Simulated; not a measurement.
Results of a calculation; reference values are marked as such.
Question: These are the eigenvalues of the occupied orbitals of an atom or ion with whole-number occupations (hartree). Level of theory: Dirac Kohn-Sham, PBE, spin-unpolarised, spherical densities, finite nucleus; Fermi nuclear charge, rms radius of each element as measured or else 0.836 A^(1/3) + 0.57 fm (a radial shooting solver on a logarithmic mesh with Libxc functionals).

1s1/2: -7583.127
2s1/2: -1574.792
2p1/2: -1540.194
2p3/2: -1075.339
3s1/2: -436.7476
3p1/2: -418.7163
3p3/2: -305.7592
3d3/2: -276.4690
3d5/2: -257.8660
4s1/2: -138.0799
4p1/2: -128.9919
4p3/2: -96.46304
4d3/2: -82.12557
4d5/2: -77.02844
4f5/2: -58.26603
4f7/2: -56.74993
5s1/2: -48.47460
5p1/2: -44.30079
5p3/2: -34.64910
5d3/2: -28.46843
5d5/2: -27.09381
6s1/2: -21.12109
5f5/2: -19.62037
6p1/2: -19.39202
5f7/2: -19.28926

Which element is it, and in what charge state? The configuration may be excited.

Answer: Z = 115, moscovium, charge +21: Mc21+ in [Hg] 5f(5/2: 6, 7/2: 6) 6p(1/2: 2, 3/2: 0). The list shows which subshells hold electrons but not how many an open one holds; the 1s level, -7583.1 hartree, gives Z - s = 123.2 by -(Z - s)^2/2, which with screening and relativity narrows Z to a few neighbours, and the depths of the outer levels then fix element, charge and occupations together.

Time and hardware: the calculation behind this took 0.24 s of wall time on one thread (processor not recorded).
